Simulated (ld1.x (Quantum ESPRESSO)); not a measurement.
## Cutoff test, neodymium, TM

```json
{
  "Element": "Nd (Z = 60)",
  "Generator": "ld1.x (Quantum ESPRESSO) 7.5",
  "Type": "norm-conserving Troullier–Martins (Kleinman–Bylander form)",
  "Functional": "PBE",
  "Relativity": "scalar-relativistic",
  "Frozen core": "[Kr] 4d10",
  "Valence charge": "14",
  "Reference configuration": "4f4 5s2 5p6 5d0 6s1 6p0 (charge +1)",
  "Partial waves": "5s (bound): rc 2.50 bohr; 5p (bound): rc 2.25 bohr; 5d (bound, empty): rc 3.75 bohr; 4f (bound): rc 0.90 bohr",
  "Local potential": "the f channel",
  "Core correction": "a·sin(br)/r model core inside 0.65 bohr"
}
```

Occupied shells without a wave of their own: 6s. They enter only through the test configuration that unscreens the potential, and ld1.x also counts them in the model core charge.

The pseudo-atom Hamiltonian at the reference potential is diagonalised in spherical Bessel functions j_l(qr) that vanish at 20 bohr, with q² up to the cutoff. All-electron valence levels (Ry): 5s -3.4126, 6s -0.6026, 5p -2.0611, 6p -0.3850, 5d -0.5376, 4f -0.5621.

Problem. How do the lowest levels (Ry) of each channel move with the cutoff, and are there ghosts?

Solution.

| cutoff (Ry) | s #1 | s #2 | s #3 | s #4 | p #1 | p #2 | p #3 | d #1 | d #2 | f #1 | Σ f·Δε (mRy) |
| --- | --- | --- | --- | --- | --- | --- | --- | --- | --- | --- | --- |
| 8 | -3.4137 | -0.8117 | -0.2814 | -0.0995 | -2.0372 | -0.3834 | -0.1294 | -0.5239 | -0.1527 | -0.0871 | 2246.0 |
| 15 | -5.0373 | -3.4099 | -0.5844 | -0.1919 | -2.0579 | -0.3921 | -0.1328 | -0.5375 | -0.1554 | -0.0876 | 1946.9 |
| 25 | -17.5353 | -3.4115 | -0.6185 | -0.2033 | -2.0608 | -0.4747 | -0.2562 | -0.5376 | -0.1554 | -0.0880 | 1907.1 |
| 35 | -28.7363 | -3.4125 | -0.6278 | -0.2069 | -7.5034 | -2.0607 | -0.3848 | -0.5376 | -0.1554 | -0.0882 | 1914.1 |
| 50 | -40.9729 | -3.4126 | -0.6451 | -0.2142 | -17.4476 | -2.0611 | -0.3862 | -0.5376 | -0.1557 | -0.0886 | 1927.6 |
| 70 | -49.9760 | -3.4126 | -0.7003 | -0.2460 | -27.2970 | -2.0611 | -0.3870 | -4.8757 | -0.5376 | -0.0890 | 1980.9 |
| 100 | -57.0981 | -3.4126 | -2.0752 | -0.5567 | -36.6881 | -2.0611 | -0.3877 | -11.3775 | -0.5376 | -0.0903 | 1939.0 |
| 140 | -61.0025 | -5.1587 | -3.4126 | -0.5988 | -41.5806 | -2.0611 | -0.3884 | -16.6798 | -0.5376 | -0.1000 | 1858.1 |
| 180 | -61.9824 | -6.8752 | -3.4126 | -0.6064 | -43.3970 | -2.0611 | -0.3888 | -18.8458 | -0.5376 | -0.2818 | 1123.2 |
| 260 | -62.1795 | -7.8775 | -3.4126 | -0.6099 | -44.0198 | -2.0611 | -0.3893 | -19.8497 | -0.5376 | -0.5393 | 89.9 |
| 400 | -62.1868 | -7.9489 | -3.4126 | -0.6101 | -44.0309 | -2.0611 | -0.3893 | -19.9103 | -0.5376 | -0.5617 | 0.0 |

Result: ghost states, extra bound levels that the all-electron valence spectrum of the same l lacks: s at -846.1 eV, p at -599.1 eV, d at -270.9 eV, s at -108.2 eV (a true bound ghost makes a file unfit for plane-wave use); 10 mRy is reached at over 300 Ry and 1 mRy at over 300 Ry.

Note: ghost states, extra bound levels that the all-electron valence spectrum of the same l lacks: s at -846.1 eV, p at -599.1 eV, d at -270.9 eV, s at -108.2 eV. A true bound ghost makes a file unfit for plane-wave use. ld1.x takes every shell without a wave as core, so the model core holds the 6s electrons as well and exchange and correlation see them twice. This cancels in the reference configuration, but the file is broken for other ones, and its errors say nothing about a proper core correction. 1 of 7 tests not solved or not reliable.

The run behind this took 3.3 s on one thread (processor not recorded).
